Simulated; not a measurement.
The nobelium ion No2+, 100 electrons, occupied as [Rn] 5f14. All-electron calculation, Dirac Kohn-Sham, PBEsol, spin-unpolarised, spherical densities, point nucleus; speed of light set to 685.18 atomic units (5 times the physical value, a model run). Program: a radial shooting solver on a logarithmic mesh with Libxc functionals.

Normalised radial functions P(r) = r R(r) (large component), r in bohr:

r           5d5/2
0.001026   0.0000
0.001379   0.0000
0.001855   0.0001
0.002493   0.0003
0.003352   0.0006
0.004507   0.0015
0.00606    0.0034
0.008082   0.0074
0.01087    0.0164
0.01461    0.0351
0.01964    0.0719
0.02641    0.1389
0.03551    0.2478
0.04774    0.3951
0.06418    0.5348
0.08629    0.5537
0.1151     0.3182
0.1547    -0.2050
0.208     -0.7170
0.2797    -0.6894
0.376      0.0816
0.5056     1.0421
0.6797     1.3859
0.9139     1.0067
1.229      0.4551
1.639      0.1334
2.203      0.0220
2.962      0.0018
3.983      0.0001
5.354      0.0000

5d5/2: eigenvalue -163.12 eV, 2 radial nodes at r = 0.140, 0.367 bohr, <r> = 0.722 bohr, 90 % of the charge inside 1.05 bohr.

Cost: the calculation behind this took 0.21 s (wall time) on one thread (processor not recorded).
